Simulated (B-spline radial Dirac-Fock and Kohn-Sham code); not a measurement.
# Two-hole binding energies of U

System: atomic uranium, configuration [Rn] 5f3 6d1 7s2.

Method: multi-electron Dirac-Fock with separately optimised hole states, Breit and Lamb-shift corrections added in first order. Computed with an atomic code on a B-spline grid. U is the two-hole binding energy less the two single-hole energies, the effective repulsion of the holes after relaxation. Each two-hole energy is an average over J within one jj subconfiguration.

| holes | E(a) (eV) | E(b) (eV) | E(ab) (eV) | U (eV) |
| --- | --- | --- | --- | --- |
| 1s⁻¹ 2p1/2⁻¹ | 115597.9 | 20954.4 | 137172.9 | 620.6 |
| 1s⁻¹ 3p1/2⁻¹ | 115597.9 | 5194.9 | 120979.2 | 186.4 |
| 1s⁻¹ 3d5/2⁻¹ | 115597.9 | 3559.9 | 119288.1 | 130.3 |
| 2s⁻¹ 2p1/2⁻¹ | 21770.0 | 20954.4 | 43031.4 | 307.0 |
| 2p3/2⁻² | 17172.6 | 17172.6 | 34653.5 | 308.3 |
| 2s⁻¹ 3d3/2⁻¹ | 21770.0 | 3735.8 | 25640.9 | 135.1 |
| 2s⁻¹ 3d5/2⁻¹ | 21770.0 | 3559.9 | 25457.4 | 127.6 |
| 2p3/2⁻¹ 3s⁻¹ | 17172.6 | 5563.2 | 22859.8 | 124.0 |
| 2p3/2⁻¹ 3d5/2⁻¹ | 17172.6 | 3559.9 | 20858.1 | 125.6 |
| 3p1/2⁻² | 5194.9 | 5194.9 | 10492.4 | 102.6 |
| 4d3/2⁻² | 791.1 | 791.1 | 1617.8 | 35.5 |
| 4d3/2⁻¹ 4d5/2⁻¹ | 791.1 | 748.6 | 1575.5 | 35.7 |
| 5p3/2⁻² | 212.8 | 212.8 | 443.4 | 17.7 |
| 5d3/2⁻² | 112.1 | 112.1 | ? | ? |

Problem. Give the missing two-hole energy and U.

Solution. E(ab) = 240.3 eV and U = 16.1 eV.
